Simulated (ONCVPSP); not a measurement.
**Pseudopotential generation for mendelevium: ONCV, Wu-Cohen, scalar-relativistic.**

ONCVPSP 4.0.1 input, shortened (lines: element, Z, core and valence counts, functional; n l f; lmax; l rc ep ncon nbas qcut; lloc lpopt rc5 dvloc0; l nproj debl; icmod fcfact rcfact), Wu-Cohen, scalar-relativistic:

```
  Md 101.00   13    5  -118130      upf
    1    0    2.00
    2    0    2.00
    2    1    6.00
    3    0    2.00
    3    1    6.00
    3    2   10.00
    4    0    2.00
    4    1    6.00
    4    2   10.00
    4    3   14.00
    5    0    2.00
    5    1    6.00
    5    2   10.00
    5    3   13.00
    6    0    2.00
    6    1    6.00
    6    2    0.50
    7    0    1.50
    3
    0    1.85    0.00    5   10    6.20
    1    1.95    0.00    4    7    7.30
    2    2.70    0.00    5    9    3.70
    3    1.05    0.00    4    8   11.00
    4    5    0.70    2.00
    0    2    1.60
    1    3    1.20
    2    2    3.10
    3    3    1.60
    3    5.00    1.20
```

Calculated quality:

- Cutoffs needed: 207 Ha and 249 Ha (the cutoffs (Ha) at which the residual kinetic energy of the hardest occupied pseudo-wave falls to 1 and 0.1 mHa per electron)
- Ghost test: ghosts flagged at negative energy: s at -1019.9 eV, p at -477.8 eV, d at -148.9 eV; GHOST(+) flagged for s at 50.5 eV, f at 118.3 eV; a true bound ghost makes a file unfit for plane-wave use
- Configuration tests: 3 of 4 tests not solved or not reliable
- rms error of d²Exc/dni dnj: 3.06 mHa without and 1.37 mHa with the model core

Generation and tests took about 8.2 s on one core of a shared server CPU.
